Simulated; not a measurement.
Series SiXY, Y = amino, computed as singlets and as triplets. All species are isolated molecules in the gas phase. One relaxed conformer stands for each flexible species; it need not be the lowest. Strings in code marks are SMILES.

Quantity: adiabatic spin-state energy, in kcal/mol. The restricted reference of `N[Si][AlH2]` is unstable towards unrestricted orbitals.

A: `N[Si]N`: multiplicity 3 minus multiplicity 1
B: `N[Si][AlH2]`: multiplicity 3 minus multiplicity 1
C: `N#C[Si]N`: multiplicity 3 minus multiplicity 1

Question: Rank these by adiabatic spin-state energy (lowest first), as frozen-core fic-MRCISD+Q@CASSCF(6e,6o)/cc-pVTZ // PBE0-D3(BJ)/def2-TZVP gives it.

Answer: B (20.1 kcal/mol), C (49.0 kcal/mol), A (59.5 kcal/mol)
